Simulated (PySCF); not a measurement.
C₃H₆ClO₂Si (doublet state).
Geometry (GFN2-xTB, Å), atoms numbered from 1 in this order:
```
atom  x, y, z in Å
C1     2.9975    0.3622    0.1471
C2     2.1184   -0.5805    0.2588
O3     0.8250   -0.5610   -0.1454
Si4   -0.0569    0.6492   -0.7914
Cl5   -0.1092    2.1741    0.5246
O6    -1.5165    0.0654   -1.1198
C7    -2.5457   -0.4354   -0.3077
H8     4.0168    0.5202    0.3980
H9     2.3444   -1.5553    0.7158
H10    0.3827    1.0622   -2.1037
H11   -3.4114   -0.6095   -0.9467
H12   -2.2419   -1.3741    0.1586
H13   -2.8076    0.2830    0.4718
```

The hyperfine couplings belong to this conformer and change with its torsions.

As a line formula: `[H]/[C]=C/O[Si@H](Cl)OC` [radical].

The calculation used PySCF, UKS B3LYP, pcH-1 on C Cl H O Si, non-relativistic, mean-field spin-orbit, GIAO. Isolated species at its GFN2-xTB geometry (one conformer only). A GFN2-xTB geometry isn't a minimum of the functional, and hyperfine couplings can be far from their values at a DFT geometry. The SCF solution wasn't tested for stability.

Q: Predict the first-order ENDOR lines of H9, H8 and H10 under fast tumbling at B = 344.6 mT (X band).

A: For S = 1/2 in fast tumbling each set of equivalent nuclei gives two lines, ν± = |νn ± a/2| to first order, with νn = g_N μN B/h and μN/h = 7.62259 MHz/T.

| nuclei | isotope | g_N | νn (MHz) | a_iso (MHz) | lower line (MHz) | upper line (MHz) |
| --- | --- | --- | --- | --- | --- | --- |
| H9 | 1H | 5.5857 | 14.67 | 146.75 | 58.70 | 88.05 |
| H8 | 1H | 5.5857 | 14.67 | 15.14 | 7.10 | 22.24 |
| H10 | 1H | 5.5857 | 14.67 | 7.72 | 10.81 | 18.53 |

Q: Which pairs are centred on the nuclear Larmor frequency, and which on half the coupling?

A: Centred on νn, since |a| < 2νn: H8 and H10. Centred on |a|/2 and split by 2νn: H9.

Couplings of abundant isotopes left out: Cl5 (2.8 MHz).

The PySCF run behind this (13 atoms in its input) took 75 s of wall time on one thread of Arm Neoverse V2, with a peak memory of 0.96 GiB. The host was shared with other jobs, which can slow a run.
